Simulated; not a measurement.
Values are calculated unless marked as measured or tabulated.
All-electron atom: Gd3+ in [Xe] 4f7.

Level of theory: Dirac Kohn-Sham, revPBE, spin-unpolarised, spherical densities, point nucleus; open shells fill j = l - 1/2 first (a radial shooting solver on a logarithmic mesh with Libxc functionals).

Energy parts (eV):
total: -306919.03
kinetic: 334749.62
electron-nucleus: -752503.89
Hartree: 117624.33
exchange-correlation: -6789.09

Orbitals (lengths in bohr, moments of r in powers of bohr; r(max) is where P^2 peaks):
| orbital | occ. | eigenvalue (eV) | <r^2> | r(max) | <r^4> | small-component weight |
|---|---|---|---|---|---|---|
| 1s1/2 | 2 | -50078.24 | 0.0006547 | 0.01391 | 1.141e-06 | 5.69e-02 |
| 2s1/2 | 2 | -8284.912 | 0.01021 | 0.07916 | 0.0001808 | 1.26e-02 |
| 2p1/2 | 2 | -7866.979 | 0.007417 | 0.05982 | 0.0001119 | 1.26e-02 |
| 2p3/2 | 4 | -7171.135 | 0.008652 | 0.06564 | 0.0001470 | 1.17e-02 |
| 3s1/2 | 2 | -1855.732 | 0.06813 | 0.2244 | 0.007024 | 3.98e-03 |
| 3p1/2 | 2 | -1674.868 | 0.06348 | 0.2117 | 0.006389 | 3.92e-03 |
| 3p3/2 | 4 | -1532.114 | 0.07055 | 0.2240 | 0.007834 | 3.66e-03 |
| 3d3/2 | 4 | -1220.342 | 0.05633 | 0.1780 | 0.005673 | 3.54e-03 |
| 3d5/2 | 6 | -1189.243 | 0.05830 | 0.1815 | 0.006043 | 3.47e-03 |
| 4s1/2 | 2 | -393.6070 | 0.3452 | 0.5160 | 0.1733 | 1.26e-03 |
| 4p1/2 | 2 | -323.2216 | 0.3633 | 0.5204 | 0.1974 | 1.19e-03 |
| 4p3/2 | 4 | -291.4929 | 0.4019 | 0.5466 | 0.2416 | 1.10e-03 |
| 4d3/2 | 4 | -175.6586 | 0.4610 | 0.5544 | 0.3460 | 9.31e-04 |
| 4d5/2 | 6 | -169.9246 | 0.4763 | 0.5629 | 0.3694 | 9.06e-04 |
| 5s1/2 | 2 | -74.4729 | 1.969 | 1.196 | 5.678 | 2.73e-04 |
| 5p1/2 | 2 | -54.8991 | 2.443 | 1.300 | 9.019 | 2.21e-04 |
| 5p3/2 | 4 | -50.3957 | 2.730 | 1.373 | 11.26 | 1.99e-04 |
| 4f5/2 | 6 | -33.8317 | 0.9287 | 0.5652 | 2.229 | 5.40e-04 |
| 4f7/2 | 1 | -33.0726 | 0.9546 | 0.5700 | 2.367 | 5.30e-04 |
| 5d3/2 | 0 | -24.8438 | 5.299 | 1.777 | 45.86 | 1.04e-04 |
| 5d5/2 | 0 | -24.4039 | 5.478 | 1.809 | 48.87 | 1.00e-04 |
| 6s1/2 | 0 | -22.5149 | 10.88 | 2.912 | 165.8 | 5.77e-05 |

The highest occupied level is 4f7/2 at -33.073 eV. The density falls to 0.001 e/bohr^3 at r = 3.25 bohr. Summed over all electrons, <r^2> = 35.19 bohr^2, which gives a Langevin (diamagnetic) susceptibility term of -27.9 x 10^-6 cm^3/mol.

Timing: the run behind this needed 0.16 s of wall time on one thread (processor not recorded).
